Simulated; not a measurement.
Consider the formal exchange of groups at the Si–Sb bond: `SC[SiH2][SbH2]` + SiH₄ → `[SiH3][SiH2]CS` + stibine.

Calculated with an electronic-structure code (gas phase, PBE0-D4/def2-TZVP geometries, no zero-point term in ΔE). CCSD(T)/CBS adds triple-zeta CCSD(T) − MP2 to the extrapolated MP2 energy (def2 sets, frozen cores). This one scheme is used for every species. Functionals use def2-TZVPP. B3LYP here is the variant with VWN-RPA as its local correlation; programs differ in this. def2 core potentials past Kr. For Sb outer-core shells are correlated without core-valence functions, which leaves a few kJ/mol of doubt a bond. One conformer a species, not always the lowest.

`SC[SiH2][SbH2]`:

Cartesian coordinates in Å:
```
S 0.447 -0.152 -2.633
C 0.216 -0.640 -0.902
Si 0.095 0.858 0.227
Sb -0.319 0.247 2.698
H -0.604 0.681 -2.714
H -0.643 -1.305 -0.794
H 1.107 -1.215 -0.639
H 1.347 1.653 0.134
H -1.039 1.708 -0.233
H -1.511 -0.888 2.234
H 0.904 -0.947 2.622
```

SiH₄:

Z-matrix (Å, degrees):
```
Si
H 1 1.485
H 1 1.485 2 109.5
H 1 1.485 2 109.5 3 -120.0
H 1 1.485 2 109.5 3 120.0
```

`[SiH3][SiH2]CS`:

```xyz
12

Si   -0.913   -1.054   -1.648
Si    0.508   -0.470    0.122
C    -0.125    1.046    1.043
S     0.992    1.551    2.378
H    -0.396   -2.249   -2.367
H    -2.277   -1.361   -1.136
H    -1.023    0.072   -2.617
H     0.634   -1.604    1.076
H     1.863   -0.157   -0.415
H    -0.322    1.882    0.368
H    -1.069    0.798    1.535
H     2.127    1.547    1.660
```

`[SbH3]`:

Cartesian coordinates in Å:
```
Sb 0.612 0.291 0.247
H -0.779 1.188 -0.174
H -0.329 -0.843 1.109
H 0.496 -0.637 -1.182
```

Task: Is it downhill or uphill in electronic energy at CCSD(T)/CBS, and by how much? (Estimate.)

Result: Computed: Uphill: ΔE = +41.9 kJ/mol.

Task: What do these levels give: PBE-D4, PBE0-D4, B3LYP-D4, r2SCAN, B3LYP, MP2/def2-TZVPP, CCSD/def2-TZVPP, CCSD(T)/def2-TZVPP, HF/def2-QZVPP, MP2/def2-QZVPP, SCS-MP2/def2-QZVPP, MP2/CBS(def2)? (Best estimate.)

Result: The calculation gave: PBE-D4 32.3, PBE0-D4 33.9, B3LYP-D4 37.1, r2SCAN 34.4, B3LYP 34.4, MP2/def2-TZVPP 47.0, CCSD/def2-TZVPP 35.1, CCSD(T)/def2-TZVPP 35.9, HF/def2-QZVPP 37.4, MP2/def2-QZVPP 50.6, SCS-MP2/def2-QZVPP 46.5, MP2/CBS(def2) 53.0 kJ/mol.

Largest T1 diagnostic among the species: 0.014.

Wall times of runs on species here (4 to 12 atoms): PBE-D4/def2-TZVPP single point (4 runs), 0.4 to 3.1 s each on 2 to 4 threads; PBE0-D4/def2-TZVPP single point (4 runs), 0.35 to 4.1 s each on 2 to 4 threads; PBE0-D4/def2-TZVP vibrational analysis (2 runs), 3.5 to 9 s each on 2 threads; PBE0-D4/def2-TZVP relaxation (4 runs), 1.9 to 36 s each on 2 to 4 threads; MP2/def2-QZVPP single point (2 runs), 14 to 27 s each on 4 threads; CCSD(T)/def2-TZVPP single point (4 runs), 1 s to 4.2 min each on 2 to 4 threads. They ran on Arm Neoverse V1 or Intel Xeon Platinum 8581C (where recorded). Some hosts were shared with other jobs. The program was a development build.
